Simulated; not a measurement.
Species: Rn3+. Configuration: [Hg] 6p3 (the NIST ground configuration). Method: scalar-relativistic Kohn-Sham, PBE, spin-polarised, spherical densities, finite nucleus; open shells are filled with parallel spins first (spin-orbit coupling, left out, can overturn this in heavy ions); Fermi nuclear charge, rms radius 5.6915 fm; computed with a radial shooting solver on a logarithmic mesh with Libxc functionals.

Normalised radial functions P(r) = r R(r), r in bohr:

r	5p down	5d down	6s down
0.001227	0.0052	0.0000	0.0557
0.001649	0.0085	0.0001	0.0671
0.002217	0.0136	0.0001	0.0794
0.003005	0.0222	0.0003	0.0920
0.00404	0.0354	0.0007	0.1026
0.005432	0.0557	0.0015	0.1086
0.007303	0.0864	0.0032	0.1058
0.009818	0.1304	0.0068	0.0888
0.01331	0.1911	0.0146	0.0510
0.01789	0.2616	0.0300	-0.0077
0.02405	0.3279	0.0592	-0.0810
0.03234	0.3567	0.1103	-0.1461
0.04348	0.2971	0.1903	-0.1630
0.05892	0.0972	0.2973	-0.0879
0.07922	-0.2094	0.3896	0.0713
0.1065	-0.4674	0.3912	0.2172
0.1432	-0.4167	0.2091	0.1881
0.1941	0.0733	-0.1728	-0.0764
0.2609	0.6266	-0.5286	-0.3184
0.3508	0.6131	-0.5311	-0.1926
0.4717	-0.1514	-0.0384	0.2562
0.6341	-1.0296	0.6661	0.4910
0.8594	-1.2631	1.0954	0.1066
1.155	-0.8372	0.9949	-0.5619
1.553	-0.3303	0.5973	-0.9017
2.089	-0.0745	0.2391	-0.7295
2.808	-0.0086	0.0600	-0.3536
3.806	-0.0004	0.0078	-0.0939
5.117	0.0000	0.0005	-0.0128
6.879	0.0000	0.0000	-0.0007

5p down: eigenvalue -158.87 eV, 3 radial nodes at r = 0.0652, 0.187, 0.450 bohr, <r> = 0.869 bohr, 90 % of the charge inside 1.24 bohr. 5d down: eigenvalue -76.989 eV, 2 radial nodes at r = 0.171, 0.480 bohr, <r> = 1.06 bohr, 90 % of the charge inside 1.57 bohr. 6s down: eigenvalue -49.565 eV, 5 radial nodes at r = 0.0173, 0.0702, 0.180, 0.402, 0.902 bohr, <r> = 1.77 bohr, 90 % of the charge inside 2.52 bohr.

Time and hardware: the run behind this took 0.28 s on one thread (processor not recorded).
